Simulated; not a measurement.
Results of a calculation; reference values are marked as such.
Md LXVIII, 34 electrons, occupied as [Ar] 3d10 4s2 4p4.

Code: a radial shooting solver on a logarithmic mesh with Libxc functionals. Model: scalar-relativistic Kohn-Sham, PBEsol, spin-polarised, spherical densities, finite nucleus; open shells are filled with parallel spins first (spin-orbit coupling, left out, can overturn this in heavy ions); Fermi nuclear charge, rms radius 5.89 fm (estimated from 0.836 A^(1/3) + 0.57 fm).

Energy parts (eV):
total: -859914.28
kinetic: 1079583.77
electron-nucleus: -2062939.93
Hartree: 133717.69
exchange-correlation: -10275.81

Orbitals (lengths in bohr, moments of r in powers of bohr):
\begin{tabular}{lrrr}
orbital & occ. & eigenvalue (eV) & <1/r> \\ \hline
1s up & 1 & -150490.9 & 146.7 \\
1s down & 1 & -150487.4 & 146.7 \\
2s up & 1 & -32646.83 & 34.70 \\
2s down & 1 & -32644.73 & 34.70 \\
2p up & 3 & -26982.48 & 27.31 \\
2p down & 3 & -26979.54 & 27.31 \\
3s up & 1 & -11461.69 & 12.86 \\
3s down & 1 & -11458.76 & 12.86 \\
3p up & 3 & -9900.872 & 10.83 \\
3p down & 3 & -9897.585 & 10.83 \\
3d up & 5 & -8786.875 & 9.923 \\
3d down & 5 & -8783.824 & 9.925 \\
4s up & 1 & -5573.393 & 6.238 \\
4s down & 1 & -5560.023 & 6.243 \\
4p up & 3 & -4992.930 & 5.484 \\
4p down & 1 & -4979.330 & 5.485 \\
4d up & 0 & -4548.643 & 5.084 \\
4d down & 0 & -4535.786 & 5.086 \\
5s up & 0 & -3279.662 & 3.661 \\
5s down & 0 & -3273.560 & 3.655 \\
\end{tabular}

The highest occupied level is 4p down at -4979.3 eV. The density falls to 0.001 e/bohr^3 at r = 0.69 bohr. Spin moment in Bohr magnetons: 2.

Run time: the calculation behind this took 0.18 s of wall time on one thread (processor not recorded).
